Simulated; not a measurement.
Reaction (formal exchange of groups at the Si–O bond): `C[Si]1(O)[BH][AlH]1` + `[SiH3]/C=C/I` → `C[Si]1([SiH3])[BH][AlH]1` + `O/C=C\I`

Program: an electronic-structure code. Geometries: PBE0-D4/def2-TZVP. ΔE: electronic, gas phase. CCSD(T)/CBS is the MP2 limit (def2-TZVPP, def2-QZVPP) plus CCSD(T) − MP2 in def2-TZVPP, frozen cores. Double bonds are as drawn, so ΔE can hold a change between cis and trans. Functionals use def2-TZVPP. Elements past krypton have def2 core potentials. For I outer-core shells are correlated without core-valence functions, which leaves a few kJ/mol of doubt a bond. Each species was taken in one conformer, which may not be the lowest. Close contacts that the SMILES don't draw, and that count in the energies: H···Al 1.90 Å in `C[Si]1([SiH3])[BH][AlH]1`.

Problem. Is it downhill or uphill in electronic energy at CCSD(T)/CBS, and by how much? (Best estimate.)

Solution. Computed: Uphill: ΔE = +1.11 eV.

Problem. What do these levels give: PBE-D4, r2SCAN-D4, PBE0-D4, ωB97X-V, B2PLYP, PBE0, MP2/def2-TZVPP, CCSD/def2-TZVPP, HF/def2-QZVPP, HF/CBS(def2), MP2/CBS(def2), CCSD/CBS(def2)? (An estimate is asked.)

Solution. The program gave: PBE-D4 0.79, r2SCAN-D4 0.96, PBE0-D4 0.83, ωB97X-V 1.02, B2PLYP 1.19, PBE0 0.85, MP2/def2-TZVPP 1.21, CCSD/def2-TZVPP 1.16, HF/def2-QZVPP 1.37, HF/CBS(def2) 1.37, MP2/CBS(def2) 1.22, CCSD/CBS(def2) 1.16 eV.

Largest T1 diagnostic among the species: 0.016.

From PBE to PBE0 (25 % exact exchange), in def2-TZVPP and without D4, ΔE moves by +0.04 eV. In def2-TZVPP, CCSD(T) changes the Hartree–Fock value by −0.25 eV (the triples alone add −0.06 eV) and MP2 changes it by −0.14 eV.

Wall-clock times of runs on species here (7 to 13 atoms): PBE-D4/def2-TZVPP single point (4 runs), 1.4 to 4.3 s each; r2SCAN-D4/def2-TZVPP single point (4 runs), 2.3 to 8 s each; PBE0-D4/def2-TZVP relaxation (4 runs), 9.5 to 44 s each; PBE0-D4/def2-TZVP vibrational analysis (3 runs), 1.9 to 3.8 min each. They ran on 2 to 4 threads of various Arm Neoverse and Intel Xeon processors (where recorded). Some hosts were shared, and the program was a development build.
